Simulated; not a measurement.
All-electron atom: Fr66+ in [Ar] 3d3. Method: scalar-relativistic Kohn-Sham, PBE, spin-polarised, spherical densities, finite nucleus; open shells are filled with parallel spins first (spin-orbit coupling, left out, can overturn this in heavy ions); Fermi nuclear charge, rms radius 5.6951 fm; computed with a radial shooting solver on a logarithmic mesh with Libxc functionals.

Normalised radial functions P(r) = r R(r), r in bohr:

r,2p up
0.0009887,0.0317
0.001362,0.0533
0.00189,0.0904
0.002603,0.1511
0.003585,0.2511
0.004976,0.4183
0.006853,0.6773
0.009437,1.0701
0.013,1.6308
0.01804,2.3790
0.02484,3.1909
0.03421,3.8613
0.0475,4.0496
0.06541,3.4797
0.09007,2.2875
0.124,1.0440
0.1722,0.2780
0.2371,0.0382
0.3266,0.0020
0.4533,0.0000

2p up: eigenvalue -20648 eV, 0 radial nodes, <r> = 0.0568 bohr, 90 % of the charge inside 0.0926 bohr.

Cost: the run behind this took 0.13 s of wall time on one thread (processor not recorded).
